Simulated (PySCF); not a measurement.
Ionisation energy of Pa⁵⁴⁺ by level of theory

Pa⁵⁴⁺ [Kr] 4d1 [4d3/2^1, M_J = 3/2] → Pa⁵⁵⁺ [Kr], as a difference of total energies. Computed with PySCF 2.14 in an even-tempered Gaussian basis (16 s from 8.6 bohr⁻², ratio 2.8; 14 p from 11 bohr⁻², ratio 2.8; 9 d from 11 bohr⁻², ratio 2.8; 3 f from 40 bohr⁻², ratio 3), with the two-component X2C-1e Hamiltonian. Correlated levels: [Ar] 3d10 frozen; the 90 highest virtual spinors dropped. "Screened" scales the spin-orbit matrix elements by Boettger's factors to mimic the two-electron term; Breit and QED terms are absent.

```json
{"method": "GHF (spin-free)", "ionisation energy (eV)": "3159.1"}
{"method": "GMP2 (spin-free)", "ionisation energy (eV)": "3158.9"}
{"method": "GHF (screened spin-orbit)", "ionisation energy (eV)": "3193.4"}
{"method": "GMP2 (screened spin-orbit)", "ionisation energy (eV)": "3193.4"}
```

Breit and QED terms and the two-electron picture change are absent.

The spin-free rows lack the spin-orbit shift.

For comparison: 3193 ± 5 eV (theoretical estimate listed by NIST; NIST Atomic Spectra Database, ionization energies).
